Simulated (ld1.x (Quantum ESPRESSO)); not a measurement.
## Pseudopotential generation for selenium (Se): PAW, LDA (PZ), scalar-relativistic.

- Element: selenium (Se)
- Generator: ld1.x (Quantum ESPRESSO) 7.5
- Type: PAW
- Functional: LDA (PZ)
- Relativity: scalar-relativistic
- Frozen core: [Ar] 3d10
- Valence charge: 6
- Reference configuration: 4s2 4p2 (charge +2)
- Partial waves: 4s (bound): rcut 1.20, rcutus 1.65 bohr; 4s channel at 1.35 Ry: rcut 1.20, rcutus 1.65 bohr; 4p (bound): rcut 1.70, rcutus 1.95 bohr; 4p channel at -1.55 Ry: rcut 1.70, rcutus 1.95 bohr; 4d channel at 0.05 Ry: rc 1.85 bohr
- Local potential: the d channel
- Core correction: Bessel-smoothed model core, default radius (core density twice the valence density)
- Augmentation charge: PSQ, inside the norm-conserving radii

All-electron outer shells of the reference configuration (LDA (PZ), scalar-relativistic, ld1.x):

```tsv
shell	level (eV)	outermost node (bohr)	outermost maximum (bohr)
4s	-37.91	0.70	1.47
4p	-25.71	0.73	1.69
```

Results:

```
Largest excitation error                  : -145 meV (all-electron minus pseudo) for 4s2 4p0, out of 7 test configurations
Lowest eigenvalue of the overlap operator : -22.15 (p channel); it is negative, so in a basis up to 400 Ry S is not positive definite and the file is unfit for use
Density cutoff estimated by the generator : 138 Ry
```

The ghost test of this file was not conclusive. Its overlap operator is not positive definite in a basis up to 400 Ry (lowest eigenvalue p -22.15), so the file is unfit for use: the generalised eigenproblem breaks down once the basis is large enough, and its test numbers describe a broken file.

Generation and tests took about 1.5 s on one core of a shared server CPU.
